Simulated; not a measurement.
A set of 12 reactions (redistribution), with CCSD(T)/CBS values in kJ/mol:

| reaction | ΔE |
| --- | --- |
| `C[CH2][In]([F])[SH]` + `[NH2][W]([NH2])(=[O])=[O]` → `C[CH2][In]([NH2])[SH]` + `[NH2][W](=[O])(=[O])[F]` | 4.3 |
| `O[SiH](O)[SiH](Cl)Cl` + `[F][Al]([F])[F]` → `O[SiH](F)[SiH](Cl)Cl` + `[OH][Al]([F])[F]` | 3.0 |
| `[SiH3]B(Cl)Cl` + `N=C([SiH3])Cl` → `ClB(Cl)Cl` + `N=C([SiH3])[SiH3]` | -96.0 |
| `C[O][Al]([SH])[SH]` + `[NH2][AlH][OH]` → `[OH][Al]([SH])[SH]` + `C[O][AlH][NH2]` | 4.0 |
| `[SiH3]S[SiH2]Cl` + `[F][Ga]([F])[SH]` → `[SiH3]S[SiH2]S` + `[F][Ga]([F])[Cl]` | 26.2 |
| `C[O][Al]([SH])[SH]` + `[Cl][GaH][Cl]` → `C[O][AlH][SH]` + `[SH][Ga]([Cl])[Cl]` | 25.3 |
| `CBB(C)F` + `[CH3][Sn][OH]` → `CBBF` + `C[CH2][Sn][OH]` | 66.0 |
| `CO[Si](F)(Cl)[SeH]` + `O[Si]1(Cl)CN1` → `O[Si]1([SeH])CN1` + `CO[Si](F)(Cl)Cl` | -3.0 |
| `[F][SnH2][Br]` + `[OH][W]([OH])([OH])([OH])([F])[Cl]` → `[OH][SnH2][Br]` + `[OH][W]([OH])([OH])([F])([F])[Cl]` | 14.1 |
| `O[SiH](O)[SiH](Cl)Cl` + `COC[SiH2]F` → `CO[SiH](Cl)Cl` + `O[SiH](O)C[SiH2]F` | -259.8 |
| `CNB(C)N` + `NB(F)S` → `CNBN` + `CNB(F)S` | 71.9 |
| `C[O][Al]([SH])[SH]` + `BBC` → `[SH][AlH][SH]` + `BB(C)OC` | 0.0 |

Gas-phase electronic energies from the program, PBE0-D4/def2-TZVP geometries. CCSD(T)/CBS is the MP2 limit (def2-TZVPP, def2-QZVPP) plus CCSD(T) − MP2 in def2-TZVPP, frozen cores. This one scheme is used for every species. Functionals use def2-TZVPP. B3LYP here is the variant with VWN-RPA as its local correlation; programs differ in this. def2 core potentials past Kr. For Br, Ga, In, Se, Sn, W outer-core shells are correlated without core-valence functions, which leaves a few kJ/mol of doubt a bond. Scalar relativity is left out up to krypton. Each species was taken in one conformer, which may not be the lowest.

**Question.** Give the mean, mean absolute and largest difference (level minus CCSD(T)/CBS, kJ/mol) for: PBE-D4, r2SCAN-D4, PBE0-D4, B3LYP-D4, ωB97M-V, PBE, PBE0, B3LYP, HF/def2-TZVPP, CCSD/def2-TZVPP, CCSD(T)/def2-TZVPP, HF/def2-QZVPP, MP2/def2-QZVPP, SCS-MP2/def2-QZVPP. (Estimate.)

**Answer.** The calculation gave: 
```tsv
level	mean	mean absolute	largest
PBE-D4	2.4	5.9	33.4
r2SCAN-D4	1.0	3.5	8.3
PBE0-D4	1.2	3.6	19.5
B3LYP-D4	1.0	3.3	13.5
ωB97M-V	-1.1	2.0	-4.7
PBE	2.6	6.5	35.4
PBE0	1.3	4.2	21.1
B3LYP	1.3	4.7	16.8
HF/def2-TZVPP	-1.7	4.1	-9.1
CCSD/def2-TZVPP	-1.6	1.7	-4.3
CCSD(T)/def2-TZVPP	-1.7	1.9	-4.0
HF/def2-QZVPP	-1.6	4.4	-9.4
MP2/def2-QZVPP	-1.7	2.8	-14.3
SCS-MP2/def2-QZVPP	-1.7	2.3	-7.2
```

The largest T1 diagnostic in the set is 0.022, for `[NH2][W](=[O])(=[O])[F]` (customary mark 0.02).

CCSD(T)/CBS is a level of theory with its own doubt, and the functionals carry their triple-zeta basis error, so these figures describe this set and don't rank the functionals.

Wall-clock times of runs on species here (4 to 14 atoms): PBE-D4/def2-TZVPP single point (45 runs), 0.35 to 14 s each on 2 to 4 threads, plus one NVIDIA H100 GPU for 5 of the runs; B3LYP-D4/def2-TZVPP single point (45 runs), 0.45 to 19 s each on 2 to 4 threads, plus one NVIDIA H100 GPU for 5 of the runs; MP2/def2-QZVPP single point (35 runs), 3.1 to 51 s each on 2 to 4 threads, plus one NVIDIA H100 GPU for 7 of the runs; PBE0-D4/def2-TZVP vibrational analysis (27 runs), 16 s to 6.2 min each on 2 to 4 threads, plus one NVIDIA H100 GPU for 3 of the runs. They ran on various AMD EPYC, Arm Neoverse and Intel Xeon processors (where recorded). Some hosts and some GPUs were shared with other jobs. The program was a development build.
